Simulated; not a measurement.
Basis-set extrapolation for `B1CBO1` (PBE0-D4/def2-TZVP geometry, frozen core). Multiplicity 1, RHF reference.

|  | def2-TZVPP | def2-QZVPP |
| --- | --- | --- |
| HF | -164.547742 | -164.555606 |
| MP2 correlation | -0.593545 | -0.635554 |
| CCSD(T) correlation | -0.645229 | not run |

Energies in hartree. Use E(X) = E(∞) + A·exp(−7.88·√X) for Hartree–Fock and E(X) = E(∞) + B·X^(−2.97) for correlation, with X = 3 and 4, and add CCSD(T) minus MP2 of the smaller set to the MP2 limit.

Task: What is the CCSD(T) energy at the basis-set limit?

Result: HF limit: -164.555606 + (-0.007864) × 0.13774 = -164.55669. MP2 limit: -0.635554 + (-0.042009) × 0.74074 = -0.66667. Higher-order term: -0.645229 − (-0.593545) = -0.05168. Total: -165.27504 hartree, 215.5 kJ/mol below CCSD(T)/def2-TZVPP.

Wall times of runs on this molecule (8 atoms): PBE0-D4/def2-TZVPP single point, 2.2 s; PBE0-D4/def2-TZVP vibrational analysis, 45 s. They ran on 2 threads of Arm Neoverse V1. The hosts were shared with other jobs. The program was a development build.
